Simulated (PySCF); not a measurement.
Two species compared at the same levels of theory.

First species: C6H12Se.
SMILES with atom numbers: `[CH2:1]=[CH:2][CH2:3][CH2:4][Se:5][CH2:6][CH3:7]` (hydrogens: H8, H9 on C1; H10 on C2; H11, H12 on C3; H13, H14 on C4; H15, H16 on C6; H17, H18, H19 on C7)

Second species: C₆H₁₂Se.
SMILES: `CCC[C@@H]1C[C@H]1[SeH]`

Levels: B3LYP/def2-SVPD for dipole moment, HOMO energy, LUMO energy, HOMO–LUMO gap, static isotropic polarisability and electronic spatial extent ⟨r²⟩ about the centre of nuclear charge; TDDFT B3LYP/def2-SVPD for lowest singlet excitation; TDA B3LYP/def2-SVPD for lowest triplet excitation (Tamm–Dancoff); ΔSCF B3LYP/def2-SVPD for vertical ionisation energy; PBE0-D3(BJ)/def2-SVP for rotational constant A and rotational constant C. Geometries: PBE0-D3(BJ)/def2-SVP. Each structure is a single optimised conformer of the isolated species, non-relativistic unless stated. Electronic properties by PySCF.

The conformers computed, where there is a choice (atom-mapped SMILES and torsion angles):
- `[CH2:1]=[CH:2][CH2:3][CH2:4][Se:5][CH2:6][CH3:7]`: C1–C2–C3–C4 -117°, C2–C3–C4–Se5 179°, C3–C4–Se5–C6 64°, C4–Se5–C6–C7 63°
- `[CH3:1][CH2:2][CH2:3][C@@H:4]1[CH2:5][C@H:6]1[SeH:7]`: C1–C2–C3–C4 -63°, C2–C3–C4–C5 160°, H–Se7–C6–C5 -77°

Task: Which of the two has the higher vertical ionisation energy, and by how much?

Result: The second: 8.58 eV against 8.03 eV, a difference of 0.55 eV.

Task: Which has the higher rotational constant A?

Result: The first: 3.025 GHz against 2.829 GHz, a difference of 0.196 GHz.

Task: Which of the two has the higher HOMO–LUMO gap, and by how much?

Result: The second: 6.05 eV against 5.55 eV, a difference of 0.50 eV.

Task: Which has the higher T1 energy?

Result: The second: 4.41 eV against 4.22 eV, a difference of 0.19 eV.

Task: Which has the higher rotational constant C?

Result: The second: 0.735 GHz against 0.689 GHz, a difference of 0.046 GHz.

Task: Which has the higher ⟨r²⟩?

Result: The first: 1658 bohr² against 1523 bohr², a difference of 135 bohr².

Task: Which has the higher LUMO energy?

Result: The second: -0.19 eV against -0.29 eV, a difference of 0.10 eV.

Task: Which of the two has the higher S1 energy, and by how much?

Result: The second: 4.83 eV against 4.61 eV, a difference of 0.22 eV.

On the first: S1 lies 0.94 eV below the HOMO–LUMO gap; its leading configuration is HOMO→LUMO, weight 0.72. The dipole matches unit charges of opposite sign 0.32 Å apart (1 e·Å = 4.8032 D). Relativistic effects, spin–orbit coupling among them, are left out although an element past zinc is present.

On the second: The vertical singlet–triplet gap S1 − T1 is 0.42 eV (TDDFT singlet less Tamm–Dancoff triplet; S1: HOMO→LUMO, weight 0.98; T1: HOMO→LUMO, weight 0.95). S1 lies 1.22 eV below the HOMO–LUMO gap; its leading configuration is HOMO→LUMO, weight 0.98. The calculation is non-relativistic and has no spin–orbit coupling, an omission that weighs most on selenium.

Wall times with 19 atoms in the input: TDDFT B3LYP/def2-SVPD (2 runs), 1.9 to 2.1 min each; PBE0-D3(BJ)/def2-SVP geometry optimisation (2 runs), 1.9 to 4.3 min each. They ran on one thread (processor not recorded). This isn't a like-for-like benchmark.
